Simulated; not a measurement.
Problem. Cn7+, 105 electrons, occupied as [Hg] 5f14 6p5 6d6 (not the ground configuration). Method: scalar-relativistic Kohn-Sham, PBEsol, spin-polarised, spherical densities, finite nucleus; open shells are filled with parallel spins first (spin-orbit coupling, left out, can overturn this in heavy ions); Fermi nuclear charge, rms radius 6.07 fm (estimated from 0.836 A^(1/3) + 0.57 fm); computed with a radial shooting solver on a logarithmic mesh with Libxc functionals. Some entries of the table are withheld. Estimate them.

| orbital | occ. | eigenvalue (eV) | <r> (bohr) | <1/r> (bohr^-1) |
|---|---|---|---|---|
| 1s up | 1 | -192188.7 | 0.009812 | 187.0 |
| 1s down | 1 | -192188.6 | 0.009812 | 187.0 |
| 2s up | 1 | -39198.19 | 0.04120 | 44.16 |
| 2s down | 1 | -39197.92 | 0.04120 | 44.16 |
| 2p up | 3 | -29485.40 | 0.04156 | 31.37 |
| 2p down | 3 | -29485.13 | 0.04156 | 31.38 |
| 3s up | 1 | -10571.58 | 0.1076 | 15.73 |
| 3s down | 1 | -10571.42 | 0.1076 | 15.73 |
| 3p up | 3 | -7980.485 | 0.1173 | 12.28 |
| 3p down | 3 | -7980.326 | 0.1173 | 12.28 |
| 3d up | 5 | -6404.904 | 0.1083 | 11.04 |
| 3d down | 5 | -6404.685 | 0.1083 | 11.04 |
| 4s up | 1 | -3083.952 | 0.2295 | 6.875 |
| 4s down | 1 | -3083.682 | 0.2295 | 6.874 |
| 4p up | 3 | -2245.540 | 0.2578 | 5.580 |
| 4p down | 3 | -2245.285 | 0.2578 | 5.580 |
| 4d up | 5 | -1646.256 | 0.2663 | 4.989 |
| 4d down | 5 | -1645.966 | 0.2663 | 4.990 |
| 4f up | 7 | -1089.633 | 0.2527 | 4.629 |
| 4f down | 7 | -1089.356 | 0.2527 | 4.629 |
| 5s up | 1 | -868.8556 | 0.4529 | 3.258 |
| 5s down | 1 | -868.2717 | 0.4529 | 3.258 |
| 5p up | 3 | -589.5463 | 0.5244 | 2.660 |
| 5p down | 3 | -589.0158 | 0.5243 | 2.660 |
| 5d up | 5 | -371.4055 | 0.5916 | 2.271 |
| 5d down | 5 | -370.8141 | 0.5910 | 2.273 |
| 6s up | 1 | -234.4609 | 0.9201 | (1) |
| 6s down | 1 | -232.1662 | 0.9148 | (2) |
| 5f up | 7 | (3) | 0.7048 | 1.837 |
| 5f down | 7 | (4) | 0.7006 | 1.846 |
| 6p up | 3 | -157.8368 | 1.128 | 1.167 |
| 6p down | 2 | -154.2475 | 1.121 | 1.177 |
| 6d up | 5 | -97.9045 | 1.427 | 0.8980 |
| 6d down | 1 | -93.7674 | 1.433 | 0.8969 |

Solution. 
(1) 6s up <1/r> (bohr^-1): 1.488
(2) 6s down <1/r> (bohr^-1): 1.500
(3) 5f up eigenvalue (eV): -171.8748
(4) 5f down eigenvalue (eV): -170.8163

The calculation behind this took 0.53 s of wall time on one thread (processor not recorded).
